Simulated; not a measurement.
Excited configurations of Am XXXVII: one electron is placed in a higher orbital outside [Kr] 4d10 4f12. The ground configuration is [Kr] 4d10 4f13. Calculated with a radial shooting solver on a logarithmic mesh with Libxc functionals: scalar-relativistic Kohn-Sham, PBE, spin-polarised, spherical densities, finite nucleus; open shells are filled with parallel spins first (spin-orbit coupling, left out, can overturn this in heavy ions); Fermi nuclear charge, rms radius 5.9048 fm. Excitation = E - E(ground); binding = E(ion) - E, where the ion is the core of charge +37; n* = 37/sqrt(2 binding) in atomic units. These energies are relativistic, and a one-electron ion of charge +37 with no core already has n* below n in this formula (scalar-relativistic equation, point nucleus: 5s 4.968, 5p 4.981, 6s 5.967, 6p 5.980, 6f 5.994, 7s 6.967, 7p 6.980, 7d 6.989, 7f 6.993). The quantum defect is therefore taken as that value minus n*, so that it holds no relativistic shift of the bare ion.

outer orbital  excitation (eV)  binding (eV)     n*  quantum defect  eigenvalue (eV)  <r> (bohr)
5s                      206.36        1376.7  3.678           1.290          -1358.0      0.5610
5p                      356.74        1226.4  3.897           1.084          -1209.1      0.6042
6s                      738.21        844.88  4.695           1.272          -835.28      0.9052
6p                      812.09        771.00  4.915           1.065          -762.07      0.9666
6f                      968.96        614.13  5.507           0.487          -605.71       1.076
7s                      1008.9        574.14  5.696           1.271          -567.39       1.326
7p                      1051.3        531.75  5.918           1.061          -525.43       1.406
7d                      1097.1        486.03  6.191           0.799          -480.12       1.487
7f                      1143.0        440.05  6.506           0.488          -434.44       1.563

The Delta-SCF ionisation energy is 1583.1 eV (NIST Atomic Spectra Database: 1490 eV, theoretical). Self-interaction in the functional shifts the binding energies and quantum defects, so they are the method's values and not measured ones. Open shells are spherical and high-spin; term and fine-structure splittings are not resolved. Spin-orbit splitting is averaged out at the scalar-relativistic level.

Timing: 11 timed runs behind this took 0.18 to 0.21 s of wall time each (median 0.19 s), on one thread (processor not recorded).
